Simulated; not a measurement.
Reactions of `CC(O)(O)O`.

Calculated with an electronic-structure code (gas phase, PBE0-D4/def2-TZVP geometries, no zero-point term in ΔE). CCSD(T)/CBS is the MP2 limit (def2-TZVPP, def2-QZVPP) plus CCSD(T) − MP2 in def2-TZVPP, frozen cores. This one scheme is used for every species, atoms too. No spin–orbit coupling; open shells (•) take unrestricted orbitals. Spin–orbit coupling would lower the free atoms: a little for C, O. def2 core potentials past Kr. Bonds to Sn are less sure, by a few kJ/mol each and by 10 to 20 or more in all where they break to atoms, as the def2 sets lack core-valence functions. One conformer a species, not always the lowest.

**Question.** Order these by ΔE at CCSD(T)/CBS, lowest first. (Estimate.)
A. `CC(O)(O)O` + H₂S → `CC(O)(O)S` + H₂O
B. `CC(O)(O)O` + `C[S][Sn][SH]` → `C[S][Sn][S]C` + `OC(O)O`
C. `CC(O)(O)O` + H₂ → `CC(O)O` + H₂O
D. `CC(O)(O)O` → 2 C• + 6 H• + 3 O•
E. `CC(O)(O)O` + `[SH][Sn][Cl]` → `C[S][Sn][Cl]` + `OC(O)O`
F. `CC(O)(O)O` → `[CH2]` (triplet) + `OC(O)O`
G. `CC(O)(O)O` → `OCOCO`
H. `CC(O)(O)O` + `O[SiH3]` → `OC(O)(O)O[SiH3]` + CH₄

**Answer.** C (-54.9 kJ/mol), H (-10.6 kJ/mol), A (+9.3 kJ/mol), E (+30.0 kJ/mol), B (+52.9 kJ/mol), G (+89.3 kJ/mol), F (+453.1 kJ/mol), D (+4320.7 kJ/mol).

Largest T1 diagnostic: 0.016, for `C[S][Sn][SH]`.

Wall times of runs on species here: PBE0-D4/def2-TZVP vibrational analysis (11 runs), 0.15 s to 2.8 min each. They ran on 2 to 4 threads of various AMD EPYC and Arm Neoverse processors (where recorded), plus one NVIDIA H100 GPU for one of the runs. Some shared hosts and GPUs; development build.
